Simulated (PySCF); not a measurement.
A geometry optimisation, step by step.

Compound: C3H2BrPS.
Atom-mapped SMILES: `[Br:1][c:2]1[p:3][cH:4][cH:5][s:6]1` (hydrogens: H7 on C4; H8 on C5)

Computed by this run: PBE0-D3(BJ)/def2-SVP geometry optimisation, gas phase in PySCF 2.14.0; density fitting, grid level 1; the optimiser is geomeTRIC in internal coordinates, started from a GFN2-xTB structure with every atom displaced at random (about 0.01 Å). The frame can shift and turn from step to step; on so coarse a grid that alone can change the energy by a few meV, and forces under 0.02 eV/Å are noise.

Step 0: E = -93277.3283 eV, largest atomic force 1.986 eV/Å
```
atom  x, y, z in Å  |  force x, y, z in eV/Å
Br1     3.322    0.001   -0.026   -0.864   0.037  -0.003
C2      1.407   -0.065   -0.007    0.938   0.388  -0.062
P3      0.509   -1.522    0.190    1.206  -0.247   0.057
C4     -0.978   -0.659    0.091   -1.798  -0.842   0.075
C5     -0.989    0.671   -0.098    0.911   0.952  -0.062
S6      0.548    1.431   -0.203    0.303  -0.819   0.078
H7     -1.933   -1.200    0.174    0.166   0.112  -0.022
H8     -1.830    1.324   -0.173   -0.863   0.420  -0.060
```

Step 1: E = -93277.3567 eV, largest atomic force 0.569 eV/Å
```
atom  x, y, z in Å  |  force x, y, z in eV/Å
Br1     3.137   -0.033   -0.964    0.389   0.022   0.204
C2      1.434   -0.062   -0.215   -0.463   0.019  -0.330
P3      0.612   -1.483    0.307   -0.086  -0.072  -0.131
C4     -0.957   -0.654    0.368    0.257   0.006   0.336
C5     -0.979    0.682    0.087   -0.125   0.004  -0.190
S6      0.511    1.379   -0.375    0.041   0.074  -0.021
H7     -1.862   -1.186    0.662   -0.096  -0.026   0.040
H8     -1.863    1.327    0.077    0.083  -0.029   0.093
```

Step 2: E = -93277.4141 eV, largest atomic force 0.291 eV/Å
```
atom  x, y, z in Å  |  force x, y, z in eV/Å
Br1     3.181   -0.017   -0.891    0.021   0.008   0.179
C2      1.415   -0.071   -0.271   -0.150  -0.002  -0.250
P3      0.597   -1.495    0.253    0.036   0.005  -0.060
C4     -0.958   -0.654    0.379    0.124   0.029   0.167
C5     -0.982    0.679    0.081   -0.094  -0.009  -0.086
S6      0.498    1.376   -0.417    0.059  -0.051   0.011
H7     -1.860   -1.177    0.708   -0.013   0.016  -0.013
H8     -1.860    1.329    0.106    0.016   0.005   0.051
```

Step 3: E = -93277.4325 eV, largest atomic force 0.203 eV/Å
```
atom  x, y, z in Å  |  force x, y, z in eV/Å
Br1     3.200   -0.010   -0.800    0.079   0.037  -0.037
C2      1.392   -0.082   -0.339   -0.004   0.022   0.002
P3      0.596   -1.506    0.205   -0.073   0.064   0.007
C4     -0.943   -0.648    0.386   -0.176  -0.070   0.072
C5     -0.991    0.681    0.076    0.134  -0.095  -0.013
S6      0.481    1.367   -0.463    0.051   0.065  -0.024
H7     -1.838   -1.166    0.741   -0.019  -0.012   0.000
H8     -1.864    1.335    0.142    0.008  -0.011  -0.007
```

Step 4: E = -93277.4322 eV, largest atomic force 0.210 eV/Å
```
atom  x, y, z in Å  |  force x, y, z in eV/Å
Br1     3.205    0.005   -0.800    0.017  -0.025  -0.019
C2      1.394   -0.080   -0.345    0.002  -0.042   0.050
P3      0.589   -1.500    0.205    0.057  -0.105   0.011
C4     -0.958   -0.656    0.394    0.174   0.086  -0.081
C5     -0.980    0.672    0.075   -0.157   0.107   0.026
S6      0.487    1.369   -0.466   -0.094  -0.056   0.030
H7     -1.856   -1.169    0.746    0.018   0.017  -0.007
H8     -1.849    1.330    0.139   -0.018   0.017  -0.009
```

Step 5: E = -93277.4349 eV, largest atomic force 0.022 eV/Å
```
atom  x, y, z in Å  |  force x, y, z in eV/Å
Br1     3.206    0.000   -0.804   -0.017  -0.008  -0.003
C2      1.395   -0.083   -0.340   -0.004   0.008   0.020
P3      0.591   -1.503    0.208    0.009  -0.016   0.001
C4     -0.951   -0.652    0.391    0.011   0.003  -0.011
C5     -0.986    0.677    0.076    0.006   0.006   0.003
S6      0.485    1.366   -0.463   -0.007   0.011  -0.006
H7     -1.849   -1.168    0.742    0.002  -0.002   0.002
H8     -1.857    1.333    0.138    0.001   0.000  -0.006
```

Step 6: E = -93277.4350 eV, largest atomic force under 0.02 eV/Å
```
atom  x, y, z in Å  |  force x, y, z in eV/Å
Br1     3.203   -0.003   -0.807    0.009   0.005  -0.002
C2      1.395   -0.081   -0.335    0.007  -0.005  -0.004
P3      0.593   -1.503    0.210   -0.002   0.015   0.001
C4     -0.950   -0.652    0.390   -0.007   0.001   0.001
C5     -0.986    0.677    0.076   -0.012  -0.003   0.002
S6      0.485    1.368   -0.462    0.008  -0.016   0.003
H7     -1.848   -1.168    0.740   -0.001   0.003   0.001
H8     -1.858    1.332    0.135   -0.002  -0.001  -0.001
```

Question: Summarise the path.

Answer: The energy falls by 0.1066 eV from step 0 to step 6; nine tenths of that is first reached at step 3. It rises by more than 0.2 meV at step 4. The largest force goes from 1.986 to under 0.02 eV/Å. Among the bonds P3–C4 changes most, from 1.722 to 1.772 Å; the atoms move by 0.030 Å rms after alignment.

Question: Follow the three bonds and two angles with the largest change from start to end.

Answer: 
```csv
step,E above end (eV),largest force (eV/Å),P3–C4 (Å),Br1–C2 (Å),C5–H8 (Å),P3–C4–C5 (°),C4–C5–H8 (°)
0,0.1066,1.986,1.722,1.916,1.068,120.8,128.5
1,0.0783,0.569,1.776,1.860,1.095,117.7,126.3
2,0.0209,0.291,1.773,1.872,1.093,117.6,126.2
3,0.0024,0.203,1.771,1.867,1.092,118.6,126.6
4,0.0027,0.210,1.772,1.869,1.092,116.9,125.8
5,0.0000,0.022,1.772,1.871,1.092,117.8,126.3
6,0.0000,under 0.02,1.772,1.870,1.092,117.8,126.3
```

What follows is the cost of the whole optimisation. Hardware: one thread of an Arm Neoverse V1, on a shared host. Cost: 50 s wall, 0.55 GiB resident at most.
